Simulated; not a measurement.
Coulomb parameter of the 3d shell of neutral vanadium in the model configuration [Ar] 3d1.5 4s2 4p1.5, as a second difference U = [E(n + 0.25) + E(n - 0.25) - 2 E(n)] / (0.25)^2 with all orbitals relaxed. "Bare": the charge of the atom changes with n. "Screened": the 4p shell takes up the change at fixed total charge, which measures U(3d,3d) + U(4p,4p) - 2 U(3d,4p). Method: Dirac Kohn-Sham, PBE, spin-unpolarised, spherical densities, point nucleus; open shells are shared between the two j in proportion to 2j + 1; computed with a radial shooting solver on a logarithmic mesh with Libxc functionals. Estimate both.

Answer. U(bare) = 12.522 eV, U(screened by 4p) = 5.259 eV, against the Slater integral F0(3d,3d) = 20.859 eV with frozen orbitals. The step up makes a negative ion, whose loosely bound charge lowers the bare value.

Timing: 5 timed runs behind this needed 0.11 to 0.13 s of wall time each (median 0.11 s), on one thread (processor not recorded).
